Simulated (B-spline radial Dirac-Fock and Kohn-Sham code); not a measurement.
# X-ray lines that fill the 2s vacancy in Fm³⁺

System: fermium as Fm³⁺ in the configuration 1s2 2s2 2p6 3s2 3p6 3d10 4s2 4p6 4d10 4f14 5s2 5p6 5d10 5f11 6s2 6p6, inside a Watson sphere of charge -3 and radius 2.2 Å (a model of the Madelung potential; inside it an electron's potential energy is raised by 19.6 eV).

These are calculated numbers from a radial atomic solver; the model is independent-particle radiative and Coulomb Auger rates from relativistic LDA hole-state orbitals, with Dirac-Fock energies.

| line | multipole | energy (eV) | width (meV) | share (%) |
| --- | --- | --- | --- | --- |
| L1-L3 | E1 | 6718.1 | 334 | 8.80 |
| Lβ4 (L1-M2) | E1 | 20799.1 | 1380 | 36.3 |
| Lβ3 (L1-M3) | E1 | 22169.1 | 938 | 24.7 |
| L1-M4 | E2 | 22829.7 | 76.0 | 2.00 |
| L1-M5 | E2 | 23090.0 | 112 | 2.96 |
| Lγ2 (L1-N2) | E1 | 25825.1 | 380 | 10.0 |
| Lγ3 (L1-N3) | E1 | 26200.0 | 313 | 8.25 |
| L1-N4 | E2 | 26512.8 | 13.7 | 0.361 |
| L1-N5 | E2 | 26579.5 | 22.1 | 0.583 |
| L1-N7 | E3 | – | 0.413 | 0.0109 |
| L1-O2 | E1 | 27211.2 | 101 | 2.67 |
| Lγ4 (L1-O3) | E1 | 27306.5 | 85.2 | 2.25 |
| L1-O4 | E2 | 27431.1 | 2.80 | 0.0737 |
| L1-O5 | E2 | 27445.4 | 4.57 | 0.120 |
| L1-P2 | E1 | 27550.7 | 18.2 | 0.479 |
| L1-P3 | E1 | 27567.3 | 14.0 | 0.369 |

The listed lines hold 100.0 % of the radiative rate. A dash stands for an energy that rests on an unreliable hole state. The radiative width is 3.79 eV in the length form and 3.83 eV in the velocity form; the two differ because the transition energies are not eigenvalue differences of the potential that gave the orbitals.
